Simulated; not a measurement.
Hs XXXIX, 70 electrons, occupied as [Kr] 4d10 4f14 5s2 5p(1/2: 2, 3/2: 3) 5d(3/2: 3, 5/2: 0) (not the ground configuration).

Calculated with a radial shooting solver on a logarithmic mesh with Libxc functionals: Dirac Kohn-Sham, relativistic LDA (MacDonald-Vosko exchange, VWN5 correlation), spin-unpolarised, spherical densities, finite nucleus; Fermi nuclear charge, rms radius 5.97 fm (estimated from 0.836 A^(1/3) + 0.57 fm).

Energy parts (eV):
| part | energy |
|---|---|
| total | -1143180.23 |
| kinetic | 1566390.56 |
| electron-nucleus | -3015557.77 |
| Hartree | 318194.88 |
| exchange-correlation | -12207.91 |

Orbitals (lengths in bohr, moments of r in powers of bohr; r(max) is where P^2 peaks; r(90%) holds 90 % of the orbital's charge):
orbital  occ.  eigenvalue (eV)      <r>  <1/r>  r(90%)    r(max)  small-component weight
1s1/2       2        -173229.3  0.01059  168.6  0.0200  0.005857                1.86e-01
2s1/2       2        -35618.63  0.04345  44.56  0.0699   0.03738                4.55e-02
2p1/2       2        -34667.75  0.03411  44.85  0.0593   0.02502                4.59e-02
2p3/2       4        -26003.16  0.04670  27.42  0.0761   0.03626                3.57e-02
3s1/2       2        -10373.80   0.1143  15.81   0.170    0.1069                1.60e-02
3p1/2       2        -9920.715   0.1060  15.80   0.162   0.09755                1.60e-02
3p3/2       4        -7833.465   0.1283  11.14   0.193    0.1194                1.30e-02
3d3/2       4        -7131.395   0.1095  11.05   0.170   0.09038                1.29e-02
3d5/2       6        -6754.701   0.1157  10.30   0.178   0.09584                1.22e-02
4s1/2       2        -3764.728   0.2439  6.817   0.350    0.2355                6.26e-03
4p1/2       2        -3546.796   0.2395  6.732   0.348    0.2298                6.18e-03
4p3/2       4        -2948.579   0.2797  5.139   0.403    0.2695                5.02e-03
4d3/2       4        -2609.687   0.2704  4.985   0.399    0.2548                4.81e-03
4d5/2       6        -2507.221   0.2812  4.718   0.413    0.2653                4.56e-03
4f5/2       6        -2062.415   0.2589  4.518   0.393    0.2164                4.24e-03
4f7/2       8        -2031.917   0.2638  4.418   0.399    0.2207                4.14e-03
5s1/2       2        -1767.879   0.4641  3.333   0.648    0.4604                2.60e-03
5p1/2       2        -1668.467   0.4688  3.251   0.659    0.4636                2.52e-03
5p3/2       3        -1470.393   0.5293  2.674   0.740    0.5284                2.15e-03
5d3/2       3        -1318.717   0.5409  2.545   0.765    0.5368                2.00e-03
5d5/2       0        -1284.689   0.5560  2.449   0.785    0.5533                1.93e-03

The highest occupied level is 5d3/2 at -1318.7 eV. The electron density at the nucleus is 2.406e+07 e/bohr^3. Summed over all electrons, <r^2> = 5.808 bohr^2, which gives a Langevin (diamagnetic) susceptibility term of -4.6 x 10^-6 cm^3/mol. The density falls to 0.001 e/bohr^3 at r = 1.26 bohr.

Time and hardware: the calculation behind this took 0.14 s of wall time on one thread (processor not recorded).
